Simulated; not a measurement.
Q: Valence configurations of Es II (all share [Rn]). All-electron calculation, Dirac Kohn-Sham, BLYP, spin-unpolarised, spherical densities, finite nucleus; open shells are shared between the two j in proportion to 2j + 1; Fermi nuclear charge, rms radius 5.85 fm (estimated from 0.836 A^(1/3) + 0.57 fm). Program: a radial shooting solver on a logarithmic mesh with Libxc functionals. Order these by energy: 5f11 7s1; 5f11 7p1; 5f10 7s1 7p1; 5f12; 5f9 7s2 7p1; 5f10.5 7s1.5; 5f9 7s1 7p2; 5f11 6d1; 5f11 7s0.5 7p0.5; 5f11.5 7s0.5.

A: From the lowest, in eV above it: 5f11.5 7s0.5 0.000; 5f11 7s1 0.226; 5f12 0.620; 5f10.5 7s1.5 1.422; 5f11 7s0.5 7p0.5 2.371; 5f11 6d1 3.431; 5f11 7p1 4.577; 5f10 7s1 7p1 8.651; 5f9 7s2 7p1 17.315; 5f9 7s1 7p2 23.164. NIST lists [Rn] 5f11 7s1 as the ground configuration; this level of theory puts 5f11.5 7s0.5 lower, by 0.226 eV. The energies are those of spherical spin-averaged densities, not of single terms.

Cost: 10 timed runs behind this took 0.18 to 0.21 s of wall time each (median 0.2 s), on one thread (processor not recorded).
